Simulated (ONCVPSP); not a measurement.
PBE ONCV dataset for calcium, fully relativistic all-electron reference.

| Quantity | Value |
| --- | --- |
| Element | calcium (Ca) |
| Generator | ONCVPSP 4.0.1 |
| Type | optimised norm-conserving Vanderbilt (ONCV) |
| Functional | PBE |
| Relativity | fully relativistic |
| Frozen core | [Ne] |
| Valence charge | 10 |
| Reference configuration | 3s2 3p6 3d0.5 4s1.5 |
| Partial waves | 3s+4s: rc 1.65 bohr, ncon 3, nbas 6, qcut 6.6 1/bohr, 2 projectors; 3p: rc 1.25 bohr, ncon 4, nbas 7, qcut 5.6 1/bohr, 1 projector; 3d: rc 2.80 bohr, ncon 3, nbas 8, qcut 5.9 1/bohr, 2 projectors, debl 0.4 Ha |
| Local potential | polynomial inside 0.85 bohr (lpopt 4, dvloc0 6 Ha) |
| Core correction | polynomial model core, fcfact 0.5 |

Open shells are filled in proportion to 2j + 1.

All-electron outer shells of the reference configuration (PBE, scalar-relativistic, ld1.x):

```csv
shell,level (eV),outermost node (bohr),outermost maximum (bohr)
2p,-333.07,–,0.25
3s,-45.60,0.45,0.99
3p,-26.61,0.42,1.06
4s,-3.44,1.44,3.51
3d,-1.10,–,1.32
```

(1) Estimate the cutoffs (Ha) at which the residual kinetic energy of the hardest occupied pseudo-wave falls to 1 and 0.1 mHa per electron.

(2) Does the potential have ghost states?

## Answers

(1) 15 Ha and 76 Ha.

(2) No bound ghost flagged; no localised positive-energy state flagged.

Its largest configuration-test error is +26 meV (3s2 3p6 3d1 4s0). 1 of 4 tests not solved or not reliable.

The ONCVPSP run behind this took 6.9 s of wall time on one thread (processor not recorded).
